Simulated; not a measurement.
Results of a calculation; reference values are marked as such.
All-electron atom: Cn in [Rn] 5f14 6d8 7s2 7p2 (a chosen configuration; the ground configuration is not known). Level of theory: scalar-relativistic Kohn-Sham, r2SCAN, spin-polarised, spherical densities, finite nucleus; open shells are filled with parallel spins first (spin-orbit coupling, left out, can overturn this in heavy ions); meta-GGA in the generalised Kohn-Sham scheme; Fermi nuclear charge, rms radius 6.07 fm (estimated from 0.836 A^(1/3) + 0.57 fm) (a radial shooting solver on a logarithmic mesh with Libxc functionals).

Normalised radial functions P(r) = r R(r), r in bohr:

r         6p down    7s up    7p up
0.001178   0.0079   0.0612   0.0022
0.001635   0.0129   0.0685   0.0036
0.002251   0.0208   0.0738   0.0058
0.0031     0.0330   0.0752   0.0092
0.004304   0.0523   0.0699   0.0146
0.005927   0.0801   0.0546   0.0224
0.008228   0.1194   0.0256   0.0335
0.01133    0.1670  -0.0161   0.0468
0.01573    0.2155  -0.0653   0.0604
0.02166    0.2388  -0.1012   0.0669
0.02983    0.1997  -0.0960   0.0559
0.04141    0.0573  -0.0244   0.0159
0.05703   -0.1612   0.0882  -0.0453
0.07917   -0.3186   0.1460  -0.0892
0.109     -0.1901   0.0395  -0.0527
0.1501     0.2158  -0.1569   0.0612
0.2084     0.4338  -0.1529   0.1206
0.287     -0.0025   0.1368  -0.0045
0.3984    -0.5966   0.2556  -0.1668
0.5487    -0.3181  -0.1082  -0.0716
0.7556     0.6317  -0.4061   0.1948
1.049      1.1281  -0.0793   0.2459
1.445      0.8204   0.5174  -0.0411
2.005      0.3200   0.7761  -0.4140
2.762      0.0704   0.5939  -0.5890
3.834      0.0071   0.2791  -0.5184
5.279      0.0003   0.0819  -0.3145
7.27       0.0000   0.0124  -0.1261
10.09      0.0000   0.0007  -0.0294

6p down: eigenvalue -70.314 eV, 4 radial nodes at r = 0.0453, 0.128, 0.287, 0.615 bohr, <r> = 1.16 bohr, 90 % of the charge inside 1.65 bohr. 7s up: eigenvalue -15.305 eV, 6 radial nodes at r = 0.0101, 0.0446, 0.116, 0.251, 0.510, 1.09 bohr, <r> = 2.31 bohr, 90 % of the charge inside 3.37 bohr. 7p up: eigenvalue -3.857 eV, 5 radial nodes at r = 0.0453, 0.128, 0.285, 0.599, 1.40 bohr, <r> = 3.58 bohr, 90 % of the charge inside 5.37 bohr.

Time and hardware: the run behind this took 0.34 s of wall time on one thread (processor not recorded).
